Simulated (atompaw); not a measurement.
# Building the PAW (atompaw) potential for tellurium (PBE, scalar-relativistic).

atompaw 4.2.0.5 was run on this input:

```
Te 52
GGA-PBE scalarrelativistic loggrid 1500 logderivrange -5 5 251
5 5 4 0 0 0
5 1 4
0 0 0
c
c
c
c
v
c
c
c
v
c
v
2
2.30 2.10 1.60 1.80
y
-0.75
n
y
-0.05
n
y
-2.2
n
bloechl sinc
bessel
PWSCFOUT
UPFDX 0.0125d0 UPFXMIN -7.d0 UPFZMESH 52.d0
END
```

Command:

```bash
atompaw < Te.input > Te.log
```

The program printed (summary file):

```
[... start of the log left out ...]
   Valence                  :     -511.97401109891973

 PAW parameters:
       lmax =            2
         rc =    2.3177517127749163
        irc =         1094
   rc_shape =    2.1056878752332855
    rc_vloc =    1.6067574612453746
    rc_core =    1.8154728700620852
   Vloc: truncated form - Vps(r)=A.sin(qr)/r for r<rc
   Projector type: Bloechl + Gram-Schmidt ortho.
   Sinc^2 compensation charge shape zeroed at   2.1057E+00

 Number of basis functions     6
 No.   n  nodes  l      Energy         Cp coeff         Occ
  1    5    4    0   -0.1110462E+01 -0.8986752E+01  0.2000000E+01
  2  999    5    0   -0.7500000E+00  0.3837441E+01  0.0000000E+00
  3    5    3    1   -0.4375597E+00 -0.8799219E+01  0.4000000E+01
  4  999    4    1   -0.5000000E-01  0.1062798E+02  0.0000000E+00
  5    4    1    2   -0.3061436E+01  0.1339315E+02  0.1000000E+02
  6  999    2    2   -0.2200000E+01  0.1599084E+02  0.0000000E+00

 Eigenvalues of overlap operator (in the basis of projectors):
    1       -3.38028681E-02
    2       -6.61770778E-03
    3        8.74813633E-01
    4        1.71094470E+00
    5        2.65852000E+00
    6        7.67544936E+00

The overlap operator has at least one negative eigenvalue!
It might be not positive definite...
Program is stopping.
This probably means that your projectors are too similar
or that your PAW basis is incomplete.
Advice: try to change your input parameters (f.i. : reference energies).
```

The run stopped because the overlap operator built from these waves and projectors is not positive definite.

The run took about 5.5 s on one core of a shared server CPU.
